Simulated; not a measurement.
Reactions of `NCCCF`.

Calculated with an electronic-structure code (gas phase, PBE0-D4/def2-TZVP geometries, no zero-point term in ΔE). CCSD(T)/CBS is the MP2 limit (def2-TZVPP, def2-QZVPP) plus CCSD(T) − MP2 in def2-TZVPP, frozen cores. This one scheme is used for every species. DFT in def2-TZVPP. B3LYP here is the variant with VWN-RPA as its local correlation; programs differ in this. Elements past krypton have def2 core potentials. For Sn outer-core shells are correlated without core-valence functions, which leaves a few kJ/mol of doubt a bond. One conformer a species, not always the lowest.

| reaction | CCSD(T)/CBS(def2) (kJ/mol) |
| --- | --- |
| `NCCCF` + `C#C` → `C#CCCF` + CH₃NH₂ | -9 |
| `NCCCF` + CH₃NH₂ → `CNCF` + `CCN` | -11 |
| `NCCCF` + H–F → `NCF` + `CCF` | 9 |
| `NCCCF` + `[AlH2][SH]` → `NC[S][AlH2]` + `CCF` | ? |
| `NCCCF` + `[NH2][SnH3]` → `FC[NH][SnH3]` + `CCN` | -2 |
| `NCCCF` + H₂ → `CCCN` + H–F | -105 |
| `NCCCF` + CH₃NH₂ → `CNCCN` + `CF` | ? |

Task: Fill in the missing values. (Best estimate.)

Result: Computed: `NCCCF` + `[AlH2][SH]` → `NC[S][AlH2]` + `CCF`: +16.8 kJ/mol; `NCCCF` + CH₃NH₂ → `CNCCN` + `CF`: +28.3 kJ/mol.

Largest T1 diagnostic: 0.013, for `C#C`.

Wall-clock times of runs on species here (2 to 15 atoms): PBE0-D4/def2-TZVPP single point (17 runs), 0.05 to 4 s each; PBE0-D4/def2-TZVP vibrational analysis (16 runs), 0.15 s to 3.1 min each. They ran on 2 to 4 threads of various AMD EPYC, Arm Neoverse and Intel Xeon processors (where recorded). Some hosts were shared, so the times are rough. The program was a development build.
